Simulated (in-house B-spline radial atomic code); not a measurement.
Removing one electron from Cn¹⁰⁸⁺

Closed shell [He] 2s2. Computed with an all-electron radial atomic-structure program (B-spline basis): Koopmans values of Dirac-Hartree-Fock plus a diagonal self-energy, in second order or with its direct term screened (direct RPA, with the hole-particle interaction, or full time-dependent Hartree-Fock), linearised in energy; no-pair Dirac-Coulomb Hamiltonian, finite nucleus. Shifts add to the Koopmans value (the ΔSCF shift is orbital relaxation alone); the final value takes TDHF screening with Breit and QED.

The configuration is carried over from the isoelectronic series.

Command:
```bash
python run_mb.py task.json out
```
Settings (nuclear radius in fm, box in bohr, cutoff in hartree):
```
basis_form          2
Z                   112
core_configuration  [He] 2s2
rms_radius          6.07159
mass_number         285
speed_of_light      137.036
box_radius          1.494
lmax                7
intervals           54
virtual_cutoff      50176.0
```

Cost of the run: 0.8 s on 1 thread of Arm Neoverse V1 (shared host).

Energies in eV:

```csv
subshell,Koopmans,ΔSCF shift,second order,direct RPA,hole-particle,TDHF,Breit + QED,final
2s1/2,54494.40,-0.615,?,?,?,?,?,?
```

What does the self-energy do to 2s1/2?

It shifts the removal energy by 6.905 eV in second order, 6.190 with direct RPA, 7.256 with the hole-particle term and 6.815 with TDHF screening (quasi-particle weight 0.996); Breit and QED add -205.370 eV. The final value is 54295.85 eV.
